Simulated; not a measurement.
Task: These are the eigenvalues of the occupied orbitals of an atom or ion with whole-number occupations (hartree). Calculated with a radial shooting solver on a logarithmic mesh with Libxc functionals: Dirac Kohn-Sham, LDA (Slater exchange, Perdew-Wang correlation), spin-unpolarised, spherical densities, point nucleus.

1s1/2: -7645.384
2s1/2: -1575.940
2p1/2: -1526.326
2p3/2: -1057.967
3s1/2: -424.5458
3p1/2: -402.9428
3p3/2: -289.0116
3d3/2: -259.7273
3d5/2: -241.1606
4s1/2: -122.9538
4p1/2: -112.8336
4p3/2: -80.06591
4d3/2: -65.74320
4d5/2: -60.67463
4f5/2: -41.90345
4f7/2: -40.39852
5s1/2: -32.88882
5p1/2: -28.40980
5p3/2: -18.80046
5d3/2: -12.70212
5d5/2: -11.38580
6s1/2: -6.45169
6p1/2: -4.80085
5f5/2: -4.12605
5f7/2: -3.83431
6p3/2: -2.65721
6d3/2: -0.82964
6d5/2: -0.64913
7s1/2: -0.63465
7p1/2: -0.27977
7p3/2: -0.10142

Which element is it, and in what charge state? The configuration may be excited. Open shells, if any, fill j = l - 1/2 first.

Result: Z = 115, moscovium, charge 0: Mc in [Rn] 5f14 6d10 7s2 7p3. The list shows which subshells hold electrons but not how many an open one holds; the 1s level, -7645.4 hartree, gives Z - s = 123.7 by -(Z - s)^2/2, which with screening and relativity narrows Z to a few neighbours, and the depths of the outer levels then fix element, charge and occupations together.

Time and hardware: the calculation behind this took 0.23 s of wall time on one thread (processor not recorded).
